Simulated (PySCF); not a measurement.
Predicted spectroscopic data

- PBE0/pcSseg-1 with gauge-including orbitals
- geometry from GFN2-xTB
- program: PySCF 2.14.0 with density-fitted response routines
- averaged over atoms made equivalent by symmetry, fast rotation or ring inversion, in vacuum, relativity neglected, one conformer

References, each an isolated molecule treated in the same way: ¹H (σ = 31.72 ppm) and ¹³C (σ = 186.93 ppm) against TMS. Splittings of carbon signals by F and P are missing where no couplings were computed. Where no couplings were computed, multiplicities follow the n + 1 count of equivalent neighbours, and m marks all less simple cases (inequivalent or close neighbours, rings, F or P nearby). Shifts are as computed. Against solution values, carbons near 30 ppm lie about +3 ppm off and those near 130 ppm about +5 ppm; carbons on Cl a further +6 ppm. Of 1211 compounds with measured shifts, 218 miss one by over three times the rms of a fit or turn the order of signals round; such compounds aren't used in these exercises. Carbons bonded to Cl come out too deshielded.

**1.** SMILES CC(C)/C=P\C1CCC1, C₈H₁₅P. ¹H NMR (400 MHz, computed): δ 8.19 (m, 1H), 3.29 (m, 1H), 2.94 (m, 1H), 2.45 (m, 2H), 2.25 (m, 2H), 2.21 (m, 1H), 2.11 (m, 1H), 1.04 (d, 6H). ¹³C{¹H} NMR (computed): δ 208.7 (CH), 39.5 (CH), 34.2 (CH), 28.3 (CH2), 26.0 (CH3), 20.2 (CH2).

**2.** `c1ccc(C2COC2)cc1`, C₉H₁₀O. ¹H NMR (400 MHz, computed): δ 7.80 (m, 2H), 7.69 (m, 2H), 7.58 (m, 1H), 5.32 (m, 2H), 4.73 (m, 2H), 3.85 (m, 1H). ¹³C{¹H} NMR (computed): δ 150.4, 134.5, 132.6, 132.5, 83.5, 44.4.

**3.** SMILES ClC(C=C)Cl, C₃H₄Cl₂. ¹H NMR (400 MHz, computed): δ 6.31 (m, 1H), 6.06 (d, 1H), 5.44 (m, 1H), 5.42 (m, 1H). ¹³C{¹H} NMR (computed): δ 147.7 (CH), 122.0 (CH2), 86.9 (CH).

Timing: 3 timed runs behind this (PBE0/pcSseg-1 NMR shielding; inputs of 9 to 24 atoms) needed 23 s to 2.5 min of wall time each, on one thread of Arm Neoverse V1 (where recorded). Some hosts were shared with other jobs.
